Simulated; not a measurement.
# Which is lower?

The two ends of one reaction step of CH5BClN, singlet (PBE0-D4/def2-TZVP).

A:

B1  (-0.237, 0.346, -0.409)
N2  (0.674, 0.325, 0.892)
C3  (-0.753, -0.879, -0.890)
H4  (0.759, -0.636, 1.215)
Cl5  (-0.383, 2.045, -0.969)
H6  (1.603, 0.695, 0.702)
H7  (0.272, 0.891, 1.637)
H8  (-1.381, -0.952, -1.770)
H9  (-0.554, -1.835, -0.409)
(Å)

B:

B1  (0.146, 0.451, -0.178)
N2  (0.444, 0.795, 1.134)
C3  (-0.429, -0.937, -0.608)
H4  (0.237, -1.419, -1.330)
Cl5  (0.448, 1.690, -1.429)
H6  (0.813, 1.693, 1.395)
H7  (0.305, 0.160, 1.901)
H8  (-1.389, -0.811, -1.117)
H9  (-0.575, -1.622, 0.231)
(Å)

Program: an electronic-structure code. Basis: def2-TZVPP. Cores are frozen in the correlated methods. B3LYP uses VWN-RPA correlation.

(1) Which structure is lower at CCSD(T), and by how much? (Judge from chemistry; the value comes from the calculation.)

The T1 diagnostic stays at or below 0.011.

Answers

(1) Computed: B, by 208.1 kJ/mol (electronic energy, against the other). By their contacts, A is CH₅BClN ([CH2][B]([NH3])[Cl]) and B is CH₅BClN ([CH3][B]([NH2])[Cl]).

All methods give the same order:

```tsv
method	E(B) − E(A) (kJ/mol)
SPW92	-199.0
PBE-D4	-202.8
BLYP-D4	-205.4
r2SCAN-D4	-211.8
B97M-V	-214.9
PBE0-D4	-210.7
B3LYP-D4	-212.0
r2SCAN0-D4	-216.1
BHLYP-D4	-221.5
CAM-B3LYP-D4	-217.3
wB97X-V	-219.0
wB97M-V	-212.5
B2PLYP	-212.6
PBE-QIDH	-214.9
RPA on PBE	-206.9
HF	-235.2
MP2	-209.8
CCSD	-213.2
CCSD(T)	-208.1
```

Labels in which every atom is bracketed show which atoms are joined, not bond orders.

For scale, one of the runs: CCSD(T)/def2-TZVPP, 205 basis functions, launched by `dft run in.yaml --threads 4 --pin off --events-out ev --progress --plain --max-ram 9574MiB`. Time: 39 s of wall clock on 4 CPU threads of an Arm Neoverse V1; the host was shared. Peak host memory: 2.7 GiB.
